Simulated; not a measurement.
C2H4BNO can be A, `BC(=O)N=C`, or B, `N=C1BCO1`.

Gas-phase electronic energies from the program, PBE0-D4/def2-TZVP geometries. CCSD(T)/CBS adds triple-zeta CCSD(T) − MP2 to the extrapolated MP2 energy (def2 sets, frozen cores). DFT in def2-TZVPP. Each species was taken in one conformer, which may not be the lowest. Close contacts that the SMILES don't draw, and that count in the energies: O···B 1.66 Å in `BC(=O)N=C`.

Problem. Which isomer does CCSD(T)/CBS put lower? Give the gap. (Estimate.)

Solution. The program gave: A, by 2.3 kcal/mol.

Problem. Give E(B) − E(A) in kcal/mol with B2PLYP, HF/def2-TZVPP, PBE0-D4, LDA (SPW92), BLYP-D4, CCSD(T)/def2-TZVPP, MP2/def2-TZVPP. (Best estimate.)

Solution. The calculation gave: B2PLYP 5.6, HF/def2-TZVPP 2.1, PBE0-D4 3.8, LDA (SPW92) 5.6, BLYP-D4 9.3, CCSD(T)/def2-TZVPP 3.5, MP2/def2-TZVPP 3.6. None reverses the order clearly.

Problem. Does the order hold for the free energy at 298.15 K (harmonic terms from PBE0-D4)? (An estimate is asked.)

Solution. The program gave: Yes: G(B) − G(A) = +4.5 kcal/mol, for one conformer each.

Largest T1 diagnostic: 0.018.

From PBE to PBE0 (25 % exact exchange), in def2-TZVPP and without D4, E(B) − E(A) moves by −3.5 kcal/mol. Leaving LDA and LC-ωPBE aside and taking each functional with its dispersion term where it has one, the values, not all of them listed here, spread over 7.1 kcal/mol, from PBE-QIDH to BLYP-D4. LDA lies −1.7 kcal/mol from PBE without D4.

Wall times of runs on species here (9 atoms): BLYP-D4/def2-TZVPP single point (2 runs), 1.9 to 2.1 s each; PBE0-D4/def2-TZVPP single point (2 runs), 2.5 to 2.6 s each; PBE0-D4/def2-TZVP relaxation (2 runs), 24 to 45 s each; PBE0-D4/def2-TZVP vibrational analysis (2 runs), 1.8 to 1.9 min each. They ran on 2 threads of Arm Neoverse V2. The hosts were shared with other jobs. The program was a development build.
